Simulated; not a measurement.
Isoelectronic series with 7 electrons, each ion in its NIST ground configuration. Calculated with a radial shooting solver on a logarithmic mesh with Libxc functionals: scalar-relativistic Kohn-Sham, PBE, spin-polarised, spherical densities, finite nucleus; open shells are filled with parallel spins first (spin-orbit coupling, left out, can overturn this in heavy ions); Fermi nuclear charge, rms radius of each element as measured or else 0.836 A^(1/3) + 0.57 fm. Total energies (hartree) and orbital eigenvalues (hartree) (* marks an orbital that is empty in some or all of the ions):

ion    configuration  E (hartree)   2p down*      2p up    2s down      2s up    1s down
N       [He] 2s2 2p3    -54.56778   -0.15176   -0.30498   -0.56240   -0.73046  -14.06232
P8+     [He] 2s2 2p3   -306.27108  -12.18441  -12.78572  -13.78058  -14.31305  -86.15270
V16+    [He] 2s2 2p3   -769.44460  -40.39971  -41.44423  -43.35943  -44.24789  -223.4177
Ga24+   [He] 2s2 2p3  -1448.73608  -84.89497  -86.38512  -89.66182  -90.91128  -427.2727
Ag40+   [He] 2s2 2p3  -3487.05880  -223.8830  -226.2773  -235.4749  -237.4772  -1044.951
Cs48+   [He] 2s2 2p3   -4869.3398  -319.2122  -322.0676  -337.3146  -339.7159  -1466.436
Eu56+   [He] 2s2 2p3   -6515.6411  -432.4969  -435.8214  -460.6986  -463.5194  -1970.332
Lu64+   [He] 2s2 2p3   -8448.9679  -564.4257  -568.2289  -608.0506  -611.3161  -2564.395
Au72+   [He] 2s2 2p3  -10699.9215  -715.8082  -720.1018  -782.6588  -786.4000  -3259.052
Fr80+   [He] 2s2 2p3  -13308.9579  -887.5882  -892.3862  -989.0019  -993.2563  -4068.155
Am88+   [He] 2s2 2p3  -16332.1145  -1080.855  -1086.175  -1233.416  -1238.229  -5011.084
Lr96+   [He] 2s2 2p3  -19849.6288  -1296.861  -1302.724  -1525.184  -1530.610  -6115.819

Timing: 12 timed runs behind this needed 0.11 to 0.12 s of wall time each (median 0.11 s), on one thread (processor not recorded).
